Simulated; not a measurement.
Series GeH3X: r2SCAN-D4/def2-TZVP single points on relaxed structures, gas phase. Binding counts from free atoms in the multiplicity of their measured ground term, without zero-point energy. A dash marks a value that wasn't run or was left out as unsound. The structures are stationary points that may keep the symmetry of their start.

| species | atoms | state | geometry | HOMO (eV) | LUMO (eV) | gap (eV) | vertical IE (eV) | vertical triplet (eV) | binding per atom (eV) | point group (within 0.1 Å) |
| --- | --- | --- | --- | --- | --- | --- | --- | --- | --- | --- |
| Ge(OMe)H3 (CH6GeO) | 9 | singlet | PBE-D4/def2-TZVP | -6.52 | -0.28 | 6.23 | 9.82 | 5.88 | 3.37 | Cs |
| Ge(vinyl)H3 (C2H6Ge) | 9 | singlet | PBE0-D4/def2-TZVP | -7.03 | -1.10 | 5.94 | 9.95 | 4.12 | 3.58 | Cs |
| GeEtH3 (C2H8Ge) | 11 | singlet | B3LYP-D4/def2-SVP | -7.30 | 0.55 | 7.86 | 10.23 | – | 3.50 | – |
| Ge(OEt)H3 (C2H8GeO) | 12 | singlet | r2SCAN-D4/def2-SVP | -6.47 | -0.16 | 6.31 | 9.62 | 6.01 | 3.60 | – |
| Ge(eta1-allyl)H3 (C3H8Ge) | 12 | singlet | r2SCAN-D4/def2-SVP | -6.19 | -0.69 | 5.50 | 8.97 | 3.91 | 3.76 | – |
| Ge(NMe2)H3 (C2H9GeN) | 13 | singlet | PBE-D4/def2-SVP | -5.13 | 0.11 | 5.24 | 8.00 | 4.90 | 3.50 | Cs |
| GeH3(NHEt) (C2H9GeN) | 13 | singlet | r2SCAN-D4/def2-SVP | -5.54 | 0.20 | 5.73 | 8.54 | 5.21 | 3.52 | – |

**Question.** Estimate the rows for Ge(SMe)H3 (CH6GeS) (singlet, PBE-D4/def2-SVP geometry); GeH3(NHMe) (CH7GeN) (singlet, PBE0-D4/def2-SVP geometry); GeH3(NHtBu) (C4H13GeN) (singlet, r2SCAN-D4/def2-SVP geometry).

**Answer.** 
```json
{"species": "Ge(SMe)H3 (CH6GeS)", "atoms": "9", "state": "singlet", "geometry": "PBE-D4/def2-SVP", "HOMO (eV)": "-5.82", "LUMO (eV)": "-0.60", "gap (eV)": "5.22", "vertical IE (eV)": "8.83", "vertical triplet (eV)": "4.77", "binding per atom (eV)": "3.22", "point group (within 0.1 Å)": "–"}
{"species": "GeH3(NHMe) (CH7GeN)", "atoms": "10", "state": "singlet", "geometry": "PBE0-D4/def2-SVP", "HOMO (eV)": "-5.49", "LUMO (eV)": "0.18", "gap (eV)": "5.67", "vertical IE (eV)": "8.60", "vertical triplet (eV)": "5.10", "binding per atom (eV)": "3.29", "point group (within 0.1 Å)": "–"}
{"species": "GeH3(NHtBu) (C4H13GeN)", "atoms": "19", "state": "singlet", "geometry": "r2SCAN-D4/def2-SVP", "HOMO (eV)": "-5.47", "LUMO (eV)": "0.19", "gap (eV)": "5.66", "vertical IE (eV)": "–", "vertical triplet (eV)": "5.18", "binding per atom (eV)": "3.77", "point group (within 0.1 Å)": "–"}
```

The gap (eV) runs from 5.22 (Ge(SMe)H3) to 7.86 (GeEtH3). The vertical IE (eV) runs from 8.00 (Ge(NMe2)H3) to 10.23 (GeEtH3). The vertical triplet (eV) runs from 3.91 (Ge(eta1-allyl)H3) to 6.01 (Ge(OEt)H3).

Time and hardware: 49 of the runs behind this (inputs of 9 to 19 atoms) took 1.4 to 96 s of wall time each (median 6 s), on 2 to 4 threads of various AMD EPYC, Arm Neoverse and Intel Xeon processors. Among them: PBE0-D4/def2-TZVP single point (10 runs, 9 to 19 atoms), 1.4 to 26 s each on 2 to 4 threads; r2SCAN-D4/def2-TZVP single point (29 runs, 9 to 19 atoms), 1.4 to 41 s each on 2 to 4 threads; PBE-D4/def2-TZVP relaxation (9 atoms), 7.5 s on 4 threads; B3LYP-D4/def2-SVP relaxation (11 atoms), 12 s on 4 threads; r2SCAN-D4/def2-SVP relaxation (4 runs, 12 to 19 atoms), 12 to 96 s each on 4 threads; PBE0-D4/def2-TZVP relaxation (9 atoms), 43 s on 4 threads. This isn't a like-for-like benchmark. The hosts were shared, so the times are rough. The program was a development build.
